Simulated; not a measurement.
All-electron atom: the chlorine ion Cl3+ in [He] 2s2 2p4 3s2 3p4 (not the ground configuration).

All-electron calculation, scalar-relativistic Kohn-Sham, PBE, spin-polarised, spherical densities, finite nucleus; open shells are filled with parallel spins first; Fermi nuclear charge, rms radius 3.3654 fm. Program: a radial shooting solver on a logarithmic mesh with Libxc functionals.

Energy parts (hartree):
| part | energy |
|---|---|
| total | -443.11279 |
| kinetic | 445.29727 |
| electron-nucleus | -1021.09626 |
| Hartree | 157.66560 |
| exchange-correlation | -24.97940 |

Orbitals (lengths in bohr, moments of r in powers of bohr; r(90%) holds 90 % of the orbital's charge):
orbital  occ.  eigenvalue (hartree)  r(90%)      <r^4>
1s up       1             -105.9047   0.162  0.0003187
1s down     1             -105.7066   0.162  0.0003163
2s up       1             -12.85846   0.659    0.07979
2s down     1             -12.50617   0.664    0.08238
2p up       3             -10.82326   0.624    0.06509
2p down     1             -10.41562   0.632    0.06850
3s up       1              -2.54265    1.87      5.251
3s down     1              -2.40808    1.91      5.667
3p up       3              -2.00556    2.01      6.950
3p down     1              -1.87537    2.07      7.776

The highest occupied level is 3p down at -51.031 eV. Summed over all electrons, <r^2> = 13.26 bohr^2, which gives a Langevin (diamagnetic) susceptibility term of -10.5 x 10^-6 cm^3/mol. The spin density at the nucleus is -0.305 e/bohr^3 (1s -4.130, 2s 3.113, 3s 0.712). The density falls to 0.001 e/bohr^3 at r = 2.96 bohr.

Cost: the calculation behind this took 0.08 s on one thread (processor not recorded).
